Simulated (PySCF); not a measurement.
2-ethylsulfinylpropane, C₅H₁₂OS.
Numbering: `[CH3:1][CH2:2][S@@:3](=[O:4])[CH:5]([CH3:6])[CH3:7]` (hydrogens: H8, H9, H10 on C1; H11, H12 on C2; H13 on C5; H14, H15, H16 on C6; H17, H18, H19 on C7)

Cartesian coordinates in Å at the GFN2-xTB level; atoms count from 1:
```xyz
19
C5H12OS angstrom
C      2.367   -0.516   -0.416
C      1.724   -0.055    0.873
S      0.362    1.178    0.535
O      0.803    1.911   -0.655
C     -0.932   -0.045   -0.061
C     -1.630   -0.611    1.160
C     -1.872    0.719   -0.973
H      1.777   -1.289   -0.905
H      2.447    0.338   -1.089
H      3.364   -0.911   -0.235
H      2.438    0.493    1.488
H      1.297   -0.864    1.459
H     -0.416   -0.824   -0.624
H     -0.939   -1.158    1.798
H     -2.071    0.194    1.744
H     -2.425   -1.292    0.860
H     -2.562    0.043   -1.474
H     -1.295    1.252   -1.726
H     -2.447    1.447   -0.403
```

Vertical excitations from PySCF (density fitting, frozen core in the response, grid level 2 and gas phase unless stated; continuum runs use non-equilibrium linear response for the excitations) on a GFN2-xTB geometry. Reference run:

| settings | S1, eV (f) | S2, eV (f) | S3, eV (f) | S4, eV (f) | S5, eV (f) | S6, eV (f) | T1, eV (Tamm–Dancoff) | mean α (au) |
| --- | --- | --- | --- | --- | --- | --- | --- | --- |
| PBE0/def2-SVPD, full TDDFT, 6 singlets | 5.80 (0.007) | 5.91 (0.052) | 6.20 (0.017) | 6.53 (0.060) | 6.80 (0.002) | 6.90 (0.019) | 5.10 | 87.1 |

Problem. What do these settings give: (1) KT3/6-311G**, level shift 0.1 Eh, fitting basis def2-qzvpp-jkfit, TDA, 6 singlets; (2) HSE06/def2-SVPD, TDA, 12 singlets?

Solution. 
| settings | S1, eV (f) | S2, eV (f) | S3, eV (f) | S4, eV (f) | S5, eV (f) | S6, eV (f) | T1, eV (Tamm–Dancoff) | mean α (au) |
| --- | --- | --- | --- | --- | --- | --- | --- | --- |
| KT3/6-311G**, level shift 0.1 Eh, fitting basis def2-qzvpp-jkfit, TDA, 6 singlets | 5.35 (0.008) | 5.60 (0.025) | 5.72 (0.022) | 6.22 (0.015) | 6.28 (0.002) | 6.49 (0.002) | 4.82 | 81.9 |
| HSE06/def2-SVPD, TDA, 12 singlets | 5.81 (0.008) | 5.95 (0.056) | 6.15 (0.019) | 6.50 (0.065) | 6.79 (0.002) | 6.86 (0.025) | 5.09 | 87.3 |

(1) S1 moves by -0.45 eV; functional, basis and response scheme change together, so the shift can't be laid on one. (2) S1 moves by +0.01 eV; functional and response scheme change together, so the shift can't be laid on one. States are counted by energy in each run and needn't keep their character from row to row.

All basis functions are spherical, in the Pople sets too. KT3 was designed for NMR shieldings or shifts; total energies of different functionals aren't comparable.

Problem. Which orbital pairs make up S1 in each run, and how does it sit against the orbital gap?

Solution. 
| settings | S1 configurations (weight) | S1 (eV) | orbital gap (eV) | S1 − gap (eV) |
| --- | --- | --- | --- | --- |
| PBE0/def2-SVPD, full TDDFT, 6 singlets | H→L+2 0.48, H→L 0.44 | 5.80 | 7.05 | -1.25 |
| KT3/6-311G**, level shift 0.1 Eh, fitting basis def2-qzvpp-jkfit, TDA, 6 singlets | H→L 0.81, H→L+2 0.10 | 5.35 | 5.13 | +0.22 |
| HSE06/def2-SVPD, TDA, 12 singlets | H→L 0.52, H→L+2 0.42 | 5.81 | 6.29 | -0.48 |

One conformer stands for the species.

Cost: 3 timed runs behind this (inputs of 19 atoms) needed 21 to 41 s of wall time each, on one thread of AMD EPYC 9R45. For example: TDDFT PBE0/def2-SVPD, 21 s. The hosts were shared with other jobs, which can slow a run.
